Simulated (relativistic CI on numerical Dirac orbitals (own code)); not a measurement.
# Line list: Electric-dipole lines, Sg30+

Calculated at this level of theory: Dirac-Coulomb-Breit CI, separate exchange-only KLI orbitals for each configuration, model QED (radiative potential, 1s self-energy scaled to tabulated hydrogen-like ionisation energies), unscaled Slater integrals (own radial code, finite nucleus).

Configurations in the expansion (outside the closed core [Kr] 4d10): 4f¹⁴5s²5p⁶5d⁸, 4f¹⁴5s²5p⁶5d⁷5f, 4f¹⁴5s²5p⁵5d⁹, 4f¹⁴5s²5p⁶5d⁷6s, 4f¹⁴5s²5p⁶5d⁷5g, 4f¹⁴5s²5p⁵5d⁸5f, 4f¹⁴5s5p⁶5d⁹, 4f¹⁴5s²5p⁶5d⁷6p, 4f¹⁴5s²5p⁶5d⁶5f6s, 4f¹⁴5s²5p⁵5d⁸5g, 4f¹⁴5s5p⁶5d⁸5f, 4f¹⁴5s²5p⁶5d⁶6s6p, 4f¹⁴5s²5p⁶5d⁷6d, 4f¹⁴5s²5p⁵5d⁸6s, 4f¹⁴5s²5p⁶5d⁷6f, 4f¹⁴5s²5p⁶5d⁷7p, 4f¹⁴5s²5p⁵5d⁸6d, 4f¹³5s²5p⁶5d⁹, 4f¹⁴5p⁶5d⁹5f, 4f¹⁴5s²5p⁶5d⁶6s², 4f¹⁴5s²5p⁶5d⁵5f6s², 4f¹⁴5s²5p⁶5d⁵5g6s², 4f¹⁴5s²5p⁵5d⁶5f6s², 4f¹⁴5p⁶5d¹⁰, 4f¹⁴5p⁵5d¹⁰5f, 4f¹⁴5p⁶5d⁹6s, 4f¹⁴5p⁵5d¹⁰6s, 4f¹⁴5p⁵5d⁹5f6s. Double excitations out of closed p, d and f shells are left out; levels of such configurations are missing from the list, as are those of other unlisted configurations, and high levels can miss mixing partners. These lack a partner that the ground configuration has and come out too high: 4f¹⁴5s²5p⁵5d⁸5g, 4f¹⁴5s²5p⁵5d⁸6d.

| λ vac (Å) | Lower | Upper | A (s⁻¹) | gf | Branching (%) |
| --- | --- | --- | --- | --- | --- |
| 37.896 | 4f¹⁴5s²5p⁶5d⁸ ³F3 [4] | 4f¹⁴5s²5p⁵5d⁹ ¹F°3 [366] | 2.45e+12 | 3.69e+00 | 26.4 |
| 38.090 | 4f¹⁴5s²5p⁶5d⁸ ³F3 [4] | 4f¹⁴5s²5p⁵5d⁹ ³P°2 [359] | 2.81e+12 | 3.06e+00 | 29.3 |
| 38.407 | 4f¹⁴5s²5p⁶5d⁸ ¹G4 [7] | 4f¹⁴5s²5p⁵5d⁹ ¹F°3 [366] | 5.98e+12 | 9.26e+00 | 64.3 |
| 38.415 | 4f¹⁴5s²5p⁶5d⁸ ³P2 [5] | 4f¹⁴5s²5p⁵5d⁹ ³P°2 [359] | 3.68e+12 | 4.07e+00 | 38.4 |
| 38.550 | 4f¹⁴5s²5p⁶5d⁸ ³P1 [6] | 4f¹⁴5s²5p⁵5d⁹ ³P°2 [359] | 3.08e+12 | 3.43e+00 | 32.1 |
| 39.690 | 4f¹⁴5s²5p⁶5d⁸ ³F4 [1] | 4f¹⁴5s²5p⁶5d⁷6p ³D°3 [304] | 1.32e+12 | 2.18e+00 | 81.5 |
| 39.984 | 4f¹⁴5s²5p⁶5d⁸ ³F4 [1] | 4f¹⁴5s²5p⁶5d⁷6p ³F°4 [301] | 1.63e+12 | 3.52e+00 | 88.3 |
| 44.830 | 4f¹⁴5s²5p⁶5d⁸ ³F4 [1] | 4f¹⁴5s²5p⁶5d⁷6p ³G°5 [275] | 2.04e+12 | 6.75e+00 | 98.4 |
| 44.836 | 4f¹⁴5s²5p⁶5d⁸ ¹D2 [2] | 4f¹⁴5s²5p⁶5d⁷6p ¹F°3 [278] | 1.59e+12 | 3.36e+00 | 89.2 |
| 45.019 | 4f¹⁴5s²5p⁶5d⁸ ³F4 [1] | 4f¹⁴5s²5p⁶5d⁷6p ³D°3 [273] | 1.48e+12 | 3.16e+00 | 90.2 |
| 45.273 | 4f¹⁴5s²5p⁶5d⁸ ¹G4 [7] | 4f¹⁴5s²5p⁶5d⁷6p ¹G°4 [295] | 2.33e+12 | 6.44e+00 | 81.4 |
| 45.342 | 4f¹⁴5s²5p⁶5d⁸ ³F4 [1] | 4f¹⁴5s²5p⁶5d⁷6p ³F°4 [270] | 1.45e+12 | 4.03e+00 | 98.3 |
| 52.060 | 4f¹⁴5s²5p⁶5d⁸ ³F3 [4] | 4f¹⁴5s²5p⁶5d⁷5f ¹G°4 [253] | 2.02e+12 | 7.40e+00 | 39.9 |
| 52.095 | 4f¹⁴5s²5p⁶5d⁸ ³F3 [4] | 4f¹⁴5s²5p⁶5d⁷5f ³D°3 [252] | 1.90e+12 | 5.42e+00 | 23.7 |
| 52.170 | 4f¹⁴5s²5p⁶5d⁸ ¹G4 [7] | 4f¹⁴5s²5p⁶5d⁷5f ¹H°5 [261] | 8.25e+11 | 3.70e+00 | 100.0 |
| 52.184 | 4f¹⁴5s²5p⁶5d⁸ ³P2 [5] | 4f¹⁴5s²5p⁶5d⁷5f ³P°1 [257] | 2.62e+12 | 3.20e+00 | 32.1 |
| 52.321 | 4f¹⁴5s²5p⁶5d⁸ ¹G4 [7] | 4f¹⁴5s²5p⁶5d⁷5f ¹H°5 [260] | 7.72e+12 | 3.48e+01 | 100.0 |
| 52.359 | 4f¹⁴5s²5p⁶5d⁸ ³F4 [1] | 4f¹⁴5s²5p⁶5d⁷5f ³G°5 [190] | 7.77e+12 | 3.51e+01 | 100.0 |
| 52.376 | 4f¹⁴5s²5p⁶5d⁸ ³P1 [6] | 4f¹⁴5s²5p⁶5d⁷5f ³P°0 [259] | 8.50e+12 | 3.50e+00 | 100.0 |
| 52.407 | 4f¹⁴5s²5p⁶5d⁸ ¹D2 [2] | 4f¹⁴5s²5p⁶5d⁷5f ¹D°2 [201] | 7.52e+12 | 1.55e+01 | 100.0 |
| 52.409 | 4f¹⁴5s²5p⁶5d⁸ ¹D2 [2] | 4f¹⁴5s²5p⁶5d⁷5f ³D°3 [200] | 6.11e+12 | 1.76e+01 | 91.8 |
| 52.434 | 4f¹⁴5s²5p⁶5d⁸ ³P1 [6] | 4f¹⁴5s²5p⁶5d⁷5f ³P°1 [257] | 5.36e+12 | 6.63e+00 | 65.8 |
| 52.447 | 4f¹⁴5s²5p⁶5d⁸ ³P2 [5] | 4f¹⁴5s²5p⁶5d⁷5f ³D°2 [254] | 4.38e+12 | 9.04e+00 | 54.3 |
| 52.529 | 4f¹⁴5s²5p⁶5d⁸ ³F4 [1] | 4f¹⁴5s²5p⁶5d⁷5f ³F°4 [187] | 1.46e+12 | 5.44e+00 | 99.6 |
| 52.550 | 4f¹⁴5s²5p⁶5d⁸ ³P0 [3] | 4f¹⁴5s²5p⁶5d⁷5f ¹P°1 [220] | 7.51e+12 | 9.33e+00 | 96.8 |
| 52.557 | 4f¹⁴5s²5p⁶5d⁸ ³F4 [1] | 4f¹⁴5s²5p⁶5d⁷5f ³F°4 [186] | 2.71e+12 | 1.01e+01 | 99.8 |
| 52.568 | 4f¹⁴5s²5p⁶5d⁸ ³F4 [1] | 4f¹⁴5s²5p⁶5d⁷5f ³D°3 [185] | 5.62e+12 | 1.63e+01 | 92.8 |
| 52.606 | 4f¹⁴5s²5p⁶5d⁸ ³F4 [1] | 4f¹⁴5s²5p⁶5d⁷5f ³F°3 [184] | 1.06e+12 | 3.07e+00 | 98.0 |
| 52.680 | 4f¹⁴5s²5p⁶5d⁸ ¹D2 [2] | 4f¹⁴5s²5p⁶5d⁷5f ¹P°1 [195] | 6.11e+12 | 7.62e+00 | 98.5 |
| 52.698 | 4f¹⁴5s²5p⁶5d⁸ ³F4 [1] | 4f¹⁴5s²5p⁶5d⁷5f ³F°4 [182] | 3.09e+12 | 1.16e+01 | 99.8 |
| 52.700 | 4f¹⁴5s²5p⁶5d⁸ ³P1 [6] | 4f¹⁴5s²5p⁶5d⁷5f ³D°2 [254] | 3.16e+12 | 6.58e+00 | 39.2 |
| 52.704 | 4f¹⁴5s²5p⁶5d⁸ ³P2 [5] | 4f¹⁴5s²5p⁶5d⁷5f ³D°3 [252] | 6.08e+12 | 1.77e+01 | 75.8 |
| 52.717 | 4f¹⁴5s²5p⁶5d⁸ ³F3 [4] | 4f¹⁴5s²5p⁶5d⁷5f ³F°3 [249] | 3.10e+12 | 9.03e+00 | 45.8 |
| 52.802 | 4f¹⁴5s²5p⁶5d⁸ ³F3 [4] | 4f¹⁴5s²5p⁶5d⁷5f ³G°4 [248] | 2.51e+12 | 9.43e+00 | 81.2 |
| 52.814 | 4f¹⁴5s²5p⁶5d⁸ ³F2 [8] | 4f¹⁴5s²5p⁶5d⁷5f ³G°3 [284] | 8.25e+12 | 2.41e+01 | 99.9 |
| 52.848 | 4f¹⁴5s²5p⁶5d⁸ ³F3 [4] | 4f¹⁴5s²5p⁶5d⁷5f ³G°4 [247] | 3.00e+12 | 1.13e+01 | 74.3 |
| 52.977 | 4f¹⁴5s²5p⁶5d⁸ ³F3 [4] | 4f¹⁴5s²5p⁶5d⁷5f ³D°2 [246] | 3.80e+12 | 7.99e+00 | 58.0 |
| 53.030 | 4f¹⁴5s²5p⁶5d⁸ ¹G4 [7] | 4f¹⁴5s²5p⁶5d⁷5f ¹G°4 [253] | 3.04e+12 | 1.15e+01 | 60.0 |
| 53.125 | 4f¹⁴5s²5p⁶5d⁸ ¹G4 [7] | 4f¹⁴5s²5p⁶5d⁷5f ¹G°4 [251] | 2.08e+12 | 7.92e+00 | 80.2 |
| 53.711 | 4f¹⁴5s²5p⁶5d⁸ ¹G4 [7] | 4f¹⁴5s²5p⁶5d⁷5f ³F°3 [249] | 2.76e+12 | 8.34e+00 | 40.8 |
| 53.847 | 4f¹⁴5s²5p⁶5d⁸ ¹G4 [7] | 4f¹⁴5s²5p⁶5d⁷5f ³G°4 [247] | 1.03e+12 | 4.04e+00 | 25.6 |
| 53.871 | 4f¹⁴5s²5p⁶5d⁸ ³P1 [6] | 4f¹⁴5s²5p⁶5d⁷5f ³D°2 [246] | 2.11e+12 | 4.59e+00 | 32.2 |
| 53.921 | 4f¹⁴5s²5p⁶5d⁸ ³P2 [5] | 4f¹⁴5s²5p⁶5d⁷5f ³D°1 [243] | 3.27e+12 | 4.27e+00 | 65.8 |
| 54.328 | 4f¹⁴5s²5p⁶5d⁸ ¹S0 [9] | 4f¹⁴5s²5p⁶5d⁷5f ¹P°1 [285] | 5.46e+12 | 7.24e+00 | 86.6 |
| 55.983 | 4f¹⁴5s²5p⁶5d⁸ ³F2 [8] | 4f¹⁴5s²5p⁶5d⁷5f ³F°2 [271] | 4.27e+12 | 1.00e+01 | 98.8 |

Terms are leading LS components. Brackets give the number of a level in order of energy, since labels repeat. The list gives strong lines, with weight on those to low levels, without lines whose two gauges differ by over a factor of 2.5, among the lowest 400 of 6996 levels, so that lines to higher ones, which can be the strongest, are missing. Levels whose partners in the same complex of configurations lie outside the list can be far off, and so can their lines. Rates are taken at the computed energies, electric ones in the length gauge.

At this charge energies of transitions that change n are usually good to better than 1 %, and those within a shell (Δn = 0) to a few per cent. Terms inside the open d or f shell come out 10 to 20 % too wide with unscaled integrals.

(1) From the table, what is the radiative lifetime of 4f¹⁴5s²5p⁵5d⁹ ³P°2?

## Answers

(1) The listed rates from this level add up to about 9.58e+12 s⁻¹, 100 % of its decay; with all channels τ = 1.04e-13 s.

LS names give the leading component of a level, which can be under half, so a name can repeat, a term be missing and a line seem to break the LS rules.

The calculation behind this took 7.8 s of wall time on one thread of Intel Xeon 6975P-C (Granite Rapids). The host was shared with other jobs.
